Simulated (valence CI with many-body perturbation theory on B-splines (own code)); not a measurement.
# Es³⁶⁺: what each term of the Hamiltonian does

Computed by relativistic CI+MBPT: three valence electrons over a frozen Dirac-Fock core [Kr] 4d10 4f14, a basis of 11 s, 11 p, 9 d, 7 f, 5 g, 2 h, 1 i functions for each j, with the one-electron correlation potential Σ1 (screened to all orders), the two-electron term Σ2, the three-electron term Σ3, Breit, model QED; selected single and double excitations, second order for the rest (own B-spline code, finite nucleus).

No measured spectrum was set against this ion. As an estimate, large intervals hold to a few tenths of a per cent, small ones and those within an open d or f shell to about a per cent. The list stops below the first excitations out of the core.

Each rung adds one term. CI alone is the Dirac-Coulomb CI over the frozen core; QED comes last and gives the full result, which names the levels. Energies are above (5s^2 5p1/2) J=1/2 on the same rung, in eV.

Levels are named by their leading jj configuration (3d3/2^4 stands for four electrons in 3d with j = 3/2), which in mixed levels can hold well under half, so a name can repeat and another be missing. Letters in brackets count levels of one name in rising energy.

| Level | CI alone |
| --- | --- |
| (5s 5p1/2^2) J=1/2 | 82.54 |
| (5s^2 5p3/2) J=3/2 | 118.06 |
| (5s 5p1/2 5p3/2) J=3/2 [a] | 190.18 |
| (5s 5p1/2 5p3/2) J=5/2 | 196.77 |
| (5s 5p1/2 5p3/2) J=3/2 [b] | 205.35 |
| (5s 5p1/2 5p3/2) J=1/2 | 206.62 |

Task: What do these energies become with core correlation, Breit and QED?

Result: (5s 5p1/2^2) J=1/2 82.46 (-0.073); (5s^2 5p3/2) J=3/2 117.94 (-0.117); (5s 5p1/2 5p3/2) J=3/2 [a] 190.73 (+0.555); (5s 5p1/2 5p3/2) J=5/2 196.86 (+0.088); (5s 5p1/2 5p3/2) J=3/2 [b] 204.64 (-0.713); (5s 5p1/2 5p3/2) J=1/2 205.39 (-1.227).

Task: How does the ionisation energy move along the ladder, and which term matters most?

Result: CI alone 1365.3, + Σ1 1368.5, + Σ2 1369.0, + Σ3 1368.9, + Breit 1366.6, + QED 1366.5 eV. The largest step is Σ1, 3.2 eV. NIST lists 1360 ± 70 eV (theoretical).

The run behind this took 1.9 min of wall time on one thread of Intel Xeon Platinum 8259CL (Skylake/Cascade Lake). The host was shared with other jobs, which can slow a run.
